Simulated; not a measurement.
A geometry optimisation was started from the structure below. SrH2, start shape: linear.

```xyz
3

Sr     0.0000     0.0000     0.0000
H      0.0000     0.0000     2.1890
H      0.0000     0.0000    -2.1890
```
Charge 0, spin multiplicity 1.

Calculation: PBE-D3(BJ)/def2-TZVP with def2 ECPs, restricted.

After 4 energy evaluations the energy has fallen by 0.31 kcal/mol and the intended bonds are there, in a shape that is linear. The end point (D∞h): saddle of order 2, 313i, 313i cm⁻¹. The lowest imaginary mode moves mainly H2, H3. The symmetry of the start probably held the run here.
Followed downhill from there, the structure relaxes by a further 5.09 kcal/mol and now the bonds are those of the previous point, in a shape that is bent, 119° (now against before: H–Sr 2.16 against 2.24 Å; sorted bond angles differing by up to 61°). The end point (C2v): minimum.

Final distances Sr1–H2 2.156 Å, Sr1–H3 2.156 Å; angles at Sr1 119°.

Bonds are judged by distance (1.2 times the sum of covalent radii, 1.32 for bridging hydrogen, 1.5 where pieces are held stiffly; atoms across a flat four-ring of two O, N, S or halogen bridges, and doubly bridged s-block atoms, are not joined).
